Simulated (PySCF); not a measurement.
The aim was a calculation of C$_{4}$H$_{6}$, charge -1, doublet (typed; the unrestricted solution is spin-contaminated), geometry from GFN2-xTB (a state made from the parent by changing its charge; the spin is typed, not shown lowest) (in this run its highest filled SCF level lies above zero, so its values depend strongly on the basis, on diffuse functions most of all) with PySCF with CCSD/STO-3G.

Here is a job for PySCF.
```python
from pyscf import gto, scf, cc

mol = gto.M(
    atom='''
C     1.74964510    0.22896566   -0.67396051
C     0.66822905   -0.16799174    0.10203731
C    -0.66822905    0.16799174   -0.10203731
C    -1.74964510   -0.22896566    0.67396051
H     1.62345498    0.86305523   -1.54084171
H     2.76116123   -0.07893570   -0.44407030
H     0.88705675   -0.80805557    0.95869991
H    -0.88705675    0.80805557   -0.95869991
H    -2.76116123    0.07893570    0.44407030
H    -1.62345498   -0.86305523    1.54084171
''',
    basis='sto-3g',
    charge=-1,
    spin=1,
    verbose=5,
)

mf = scf.UHF(mol)
mf.kernel()

mycc = cc.CCSD(mf)
mycc.max_cycle = 3
mycc.kernel()
print('E(CCSD) = %.10f' % mycc.e_tot)
```

Output, abridged:

```
  -0.62324523  -0.49101519  -0.43087002  -0.30633455  -0.30578915
  -0.22965676  -0.19258521  -0.17436981  -0.10639891   0.08882437
   0.56785859   0.72131815   0.86765353   0.95323021   0.96083859
   0.97867294   1.01552306   1.15100378   1.15789982   1.34295567
   1.35121085]
multiplicity <S^2> = 0.90799377  2S+1 = 2.1522024
E1 = -418.6966904356012  E2 = 163.00172943685146  Ecoul = 186.37124200086305  Exc = -23.369512564011586
cycle= 11 E= -152.826442662434  delta_E= -1.87e-10  |g|= 2.16e-06  |ddm|= 6.07e-05
  alpha mo_energy =
[-10.69559456 -10.69521441 -10.68519702 -10.68519342  -0.74332243
  -0.66410461  -0.53445725  -0.43459047  -0.31221593  -0.31115868
  -0.23449506  -0.20055198  -0.17461276  -0.15925416  -0.07526322
   0.14194122   0.6598098    0.86280923   0.9219527    0.94070192
   0.9479372    1.01489511   1.13743379   1.13779839   1.33074652
   1.34793918]
  beta  mo_energy =
[-10.69873763 -10.69863383 -10.66598691 -10.66597317  -0.72916732
  -0.62324558  -0.49101539  -0.43087045  -0.3063348   -0.30578945
  -0.22965697  -0.19258573  -0.17437035  -0.10640162   0.08882238
   0.56785955   0.72131985   0.86765307   0.95322985   0.96083874
   0.97867316   1.01552239   1.15100349   1.15789944   1.34295501
   1.35120998]
multiplicity <S^2> = 0.90799547  2S+1 = 2.152204
E1 = -418.696694680749  E2 = 163.00173368199066  Ecoul = 186.37124669775633  Exc = -23.369513015765676
Extra cycle  E= -152.826442662443  delta_E= -8.53e-12  |g|= 1.27e-06  |ddm|= 4.27e-06
converged SCF energy = -152.826442662443  <S^2> = 0.90799547  2S+1 = 2.152204

******** <class 'pyscf.cc.uccsd.UCCSD'> ********
CC2 = 0
CCSD nocc = (np.int64(16), np.int64(15)), nmo = (26, 26)
max_cycle = 3
direct = 0
conv_tol = 1e-07
conv_tol_normt = 1e-06
diis_space = 6
diis_start_cycle = 0
diis_start_energy_diff = 1e+09
Init t2, MP2 energy = -0.195718001090113
Init E_corr(UCCSD) = -0.195718001092124
cycle = 1  E_corr(UCCSD) = -0.23267827971233  dE = -0.0369602786  norm(t1,t2) = 0.0880582
cycle = 2  E_corr(UCCSD) = -0.245295906118817  dE = -0.0126176264  norm(t1,t2) = 0.0439104
cycle = 3  E_corr(UCCSD) = -0.256672675367436  dE = -0.0113767692  norm(t1,t2) = 0.0277112
UCCSD not converged
E(UCCSD) = -153.0831153378101  E_corr = -0.2566726753674358
E(CCSD) = -153.0831153378
```

### Question
Find the mistake and give the fix.

### Answer
mycc.max_cycle is too small. The run doesn't converge: `UCCSD not converged`. Mend: leave the default.
```diff
 mycc = cc.CCSD(mf)
-mycc.max_cycle = 3
 mycc.kernel()
```
The mended run converges to -153.08295 Eh.
